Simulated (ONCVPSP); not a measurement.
## LDA (Perdew-Wang 92) ONCV dataset for Cs, scalar-relativistic all-electron reference.

The input file (ONCVPSP 4.0.1):

```
# ATOM AND REFERENCE CONFIGURATION
# atsym  z   nc   nv     iexc    psfile
  Cs 55.00   11    1  -001012      upf
#
#   n    l    f
    1    0    2.00
    2    0    2.00
    2    1    6.00
    3    0    2.00
    3    1    6.00
    3    2   10.00
    4    0    2.00
    4    1    6.00
    4    2   10.00
    5    0    2.00
    5    1    6.00
    6    0    1.00
#
# PSEUDOPOTENTIAL AND OPTIMIZATION
# lmax
    2
#
#   l,   rc,      ep,       ncon, nbas, qcut
    0    3.60    0.00    5   10    2.20
    1    3.05    0.06    4    7    2.30
    2    2.80    0.37    5    8    3.30
#
# LOCAL POTENTIAL
# lloc, lpopt,  rc(5),   dvloc0
    4    5    2.25    0.00
#
# VANDERBILT-KLEINMAN-BYLANDER PROJECTORs
# l, nproj, debl
    0    2    1.00
    1    1    3.80
    2    3    3.10
#
# MODEL CORE CHARGE
# icmod, fcfact, rcfact
    3    1.75    1.15
#
# LOG DERIVATIVE ANALYSIS
# epsh1, epsh2, depsh
   -2.00    5.00    0.02
#
# OUTPUT GRID
# rlmax, drl
    6.00    0.01
#
# TEST CONFIGURATIONS
# ncnf
    2
# nvcnf
#   n    l    f
    1
    6    0    0.50
#
    2
    6    0    0.00
    6    1    1.00
#
```

Command:

```bash
oncvpsp.x < Cs.dat > Cs.out
```

Resulting log (shortened: citation, most of the input echo, consistency checks and plot data are left out):

```
ONCVPSP  (Optimized Norm-Conservinng Vanderbilt PSeudopotential)
scalar-relativistic version 4.0.1

#   n    l    f        energy (Ha)
    1    0    2.00    -1.3142146E+03
    2    0    2.00    -2.0618591E+02
    2    1    6.00    -1.8505683E+02
    3    0    2.00    -4.2846961E+01
    3    1    6.00    -3.6046863E+01
    3    2   10.00    -2.6037979E+01
    4    0    2.00    -8.0746372E+00
    4    1    6.00    -5.8977603E+00
    4    2   10.00    -2.7288668E+00
    5    0    2.00    -9.8849528E-01
    5    1    6.00    -5.0001456E-01
    6    0    1.00    -8.1769114E-02

Reference configufation results
  iterations    26
  all-electron total energy (Ha)   -7.78083353D+03

Begin loop to  construct optimized pseudo wave functions
and semi-local pseudopoentials for all angular momenta

   Wellstate for l =  0  n =  8
     eigenvalue =   0.9182
     asymptotic potential =   1.4182
     half-point radius =  7.3983

Calculating optimized projector #   1

 for l=   0

    Fraction of norm inside rc  0.145968
    Optimizing pswf for qcut=   2.19 a_B^-1,  ecut=   2.41 Ha

optimize: ERROR ps0norm > uunorm, code will stop
```

The run stopped because the continuity conditions at rc already need more norm inside rc than the all-electron wave has, so norm conservation cannot be met.

The run took about 0.4 s on one core of a shared server CPU.
